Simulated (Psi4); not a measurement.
Input for Psi4:
```
memory 2 GB

molecule mol {
0 3
Si    0.795300    1.189000    1.369000
Si    1.877100   -0.564100    0.269700
Si    0.269800   -1.679800   -1.008300
Si   -1.715200   -0.452200   -0.877500
Si   -1.230300    1.528100    0.259900
H     0.548800    0.830800    2.773800
H     1.614600    2.401400    1.465300
H     2.578300   -1.463800    1.193100
H     2.954700   -0.051900   -0.588000
H     0.080200   -3.060300   -0.546500
H     0.707700   -1.847100   -2.399400
H    -2.751100   -1.217500   -0.170000
H    -2.311100   -0.215300   -2.197500
H    -1.105100    2.641700   -0.691900
H    -2.313600    1.961000    1.148300
}

set {
  basis sto-3g
  reference uks
}

energy('revpbe')
print_variables()
```

**Question.** Predict the number of basis functions from REVPBE/STO-3G (Psi4 1.11).

**Answer.** 55

**Question.** Estimate the <S^2> that REVPBE/STO-3G returns for this input.

**Answer.** 2.002

**Question.** Predict the total energy from REVPBE/STO-3G.

**Answer.** -1436.1448 Eh

**Question.** Estimate the nuclear repulsion energy that REVPBE/STO-3G returns for this input.

**Answer.** 494.0597 Eh

**Question.** Predict the dipole moment from REVPBE/STO-3G.

**Answer.** 0.06 D

The input sets a triplet, which is an excited state of cyclopentasilane: its ground state is a closed-shell singlet. The SCF solution isn't shown to be the lowest triplet.

**Question.** Roughly what does it cost on one core?

**Answer.** about 18 core-seconds (a rough figure).
